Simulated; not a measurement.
Input (CCSD(T)/def2-TZVPPD):
A basis named .json is the Basis Set Exchange file of that set.

Input:
```yaml
crystal:
  periodic: [false, false, false]
  atoms:
    - {symbol: Cd, position_ang: [-0.00000000, -0.00000000, -1.34399523]}
    - {symbol: Te, position_ang: [0.00000000, 0.00000000, 1.24061099]}
basis:
  gaussian:
    orbitals: def2-TZVPPD.json
total_charge: -1
magnetization: {spin_polarized: true, initial_magnetization: 1}
correlation: {method: ccsd_t, electrons: outside_noble_gas}
```

Output:

```
Functional definition: HF
integrals: 0.26 GiB planned
930 factors; integrals over basis functions are off by at most 6.4e-4 eV
mean field: 0.42 GiB planned
mean field evaluation 1: about -11807.3845 eV, gradient 1.0e1 eV
mean field evaluation 2: about -11807.3927 eV, gradient 1.0e1 eV
mean field evaluation 4: about -11808.1356 eV, gradient 1.5e0 eV
mean field evaluation 8: about -11808.2360 eV, gradient 3.0e-1 eV
mean field evaluation 16: about -11808.2448 eV, gradient 3.1e-6 eV
mean field evaluation 32: about -11807.2566 eV, gradient 1.7e-3 eV
mean field evaluation 64: about -11807.2566 eV, gradient 2.0e-5 eV
mean field evaluation 96: about -11804.9795 eV, gradient 5.9e0 eV
mean field evaluation 128: about -11805.5404 eV, gradient 3.2e-3 eV
mean field evaluation 160: about -11805.1406 eV, gradient 5.3e0 eV
mean field evaluation 192: about -11805.9989 eV, gradient 1.0e-1 eV
mean field evaluation 224: about -11805.4189 eV, gradient 7.1e-2 eV
mean field evaluation 256: about -11805.4197 eV, gradient 2.6e-4 eV
mean field evaluation 288: about -11805.1386 eV, gradient 1.4e-2 eV
mean field evaluation 320: about -11804.6813 eV, gradient 4.6e-2 eV
mean field evaluation 352: about -11805.7112 eV, gradient 1.7e-3 eV
mean field -11808.24476944 eV, -433.9449913610 hartree, gradient 3.1e-6 eV, S^2 0.774444; 12 other end points of the search recorded, 0 dependent functions left out
determinant -11808.24476944 eV, -433.9449913610 hartree, with singles and doubles -11823.21893932 eV, -434.4952819543 hartree
determinant -11807.25663031 eV, -433.9086779178 hartree, with singles and doubles -11822.18746840 eV, -434.4573760971 hartree
determinant -11805.99919547 eV, -433.8624680398 hartree, with singles and doubles -11820.12950111 eV, -434.3817471943 hartree
determinant -11805.54037453 eV, -433.8456066812 hartree, with singles and doubles -11819.99969459 eV, -434.3769768925 hartree
determinant -11805.41967726 eV, -433.8411711385 hartree, with singles and doubles -11819.87255695 eV, -434.3723046706 hartree
determinant -11805.34212393 eV, -433.8383211063 hartree, with singles and doubles -11819.59451044 eV, -434.3620866497 hartree
determinant -11805.13864904 eV, -433.8308435418 hartree, with singles and doubles -11819.71480297 eV, -434.3665073188 hartree
13 core orbitals not correlated
reference -11808.24476944 eV, -433.9449913610 hartree; 10, 9 occupied and 92, 93 virtual orbitals, 930 factors
second order -15.50956505 eV of doubles, -0.00000000 eV of singles
coupled cluster: 0.72 GiB planned
cycle   1  -14.97667560 eV  change   -2.5e-3 eV  update   2.2e-3
cycle   2  -14.97743151 eV  change   -7.6e-4 eV  update   1.5e-3
cycle   3  -14.97772515 eV  change   -2.9e-4 eV  update   7.9e-4
cycle   4  -14.97776815 eV  change   -4.3e-5 eV  update   2.5e-4
cycle   5  -14.97803723 eV  change   -2.7e-4 eV  update   8.1e-5
cycle   6  -14.97810531 eV  change   -6.8e-5 eV  update   3.1e-5
cycle   7  -14.97812049 eV  change   -1.5e-5 eV  update   1.1e-5
perturbative correction -0.62250184 eV, -0.0228765206 hartree
Total energy: -11823.84539177 eV, -434.5183036572 hartree
```

This state (charge -1, doublet) is run at the relaxed geometry of the species with charge 0 and multiplicity 1.
